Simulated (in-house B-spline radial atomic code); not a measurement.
Spin-orbit splittings of orbital energies (j = l + 1/2 less j = l - 1/2) and ratios of mean radii (lower j over upper j) along the 95-electron series, configuration [Rn] 5f9. Computed with an all-electron radial atomic-structure program (B-spline basis): Dirac-Hartree-Fock, average of the configuration, finite nuclei.

For ions that NIST doesn't list, the configuration is carried over from the isoelectronic series.

```
  ion    Z  splitting of 6p (eV)  radius ratio of 6p  splitting of 5p (eV)  radius ratio of 5p  splitting of 5f (eV)  radius ratio of 5f
 Bk2+   97                 13.52             0.85598                79.642             0.89102                1.5298              0.9663
 Cf3+   98                15.262             0.86151                85.474             0.88882                1.7635             0.97292
 Es4+   99                17.252             0.86567                91.708             0.88665                 2.026              0.9762
 Fm5+  100                19.462             0.86867                98.359              0.8845                2.3108             0.97815
 Md6+  101                21.885             0.87075                105.45             0.88233                2.6161             0.97942
 No7+  102                24.522             0.87211                113.01             0.88014                2.9416              0.9803
 Lr8+  103                     ?                   ?                     ?                   ?                     ?                   ?
 Rf9+  104                     ?                   ?                     ?                   ?                     ?                   ?
Db10+  105                33.777             0.87322                138.71             0.87331                4.0425             0.98173
Sg11+  106                37.343             0.87286                148.38             0.87092                4.4525             0.98198
Bh12+  107                 41.17             0.87222                158.66             0.86846                 4.885             0.98216
Hs13+  108                45.273             0.87133                169.58             0.86592                5.3407             0.98228
Mt14+  109                49.665             0.87024                181.17             0.86332                5.8204             0.98236
Ds15+  110                     ?                   ?                     ?                   ?                     ?                   ?
Rg16+  111                59.395             0.86746                206.55             0.85785                6.8543             0.98241
Cn17+  112                 64.77             0.86581                220.43             0.85498                  7.41              0.9824
Fl19+  114                76.647             0.86202                 250.8             0.84896                8.6026              0.9823
Mc20+  115                  83.2             0.85989                267.41             0.84579                9.2409             0.98222
Lv21+  116                90.193             0.85762                285.04             0.84251                9.9085             0.98213
Ts22+  117                 97.66             0.85521                303.76             0.83912                10.606             0.98203
Og23+  118                105.63             0.85264                323.65             0.83562                11.334             0.98191
```

Task: Fill in the row of Lr8+.

Result: splitting of 6p (eV): 27.377; radius ratio of 6p: 0.87292; splitting of 5p (eV): 121.05; radius ratio of 5p: 0.87791; splitting of 5f (eV): 3.2876; radius ratio of 5f: 0.98093.

Task: Fill in the row of Rf9+.

Result: splitting of 6p (eV): 30.459; radius ratio of 6p: 0.87326; splitting of 5p (eV): 129.61; radius ratio of 5p: 0.87564; splitting of 5f (eV): 3.6544; radius ratio of 5f: 0.98139.

Task: Fill in the row of Ds15+.

Result: splitting of 6p (eV): 54.365; radius ratio of 6p: 0.86894; splitting of 5p (eV): 193.48; radius ratio of 5p: 0.86063; splitting of 5f (eV): 6.3247; radius ratio of 5f: 0.9824.

Task: With what power of Z does the column «splitting of 6p (eV)» change over this range?

Result: A fit of the logarithm of its size against log Z from Z = 97 to 118 has slope 10.43. An unscreened hydrogenic electron would give 4 at low Z; screening makes the apparent power larger near the neutral end, and relativity raises it again at high Z.

Time and hardware: 21 timed runs behind this took 1.2 to 2.5 s of wall time each (median 1.7 s), on one thread (processor not recorded).
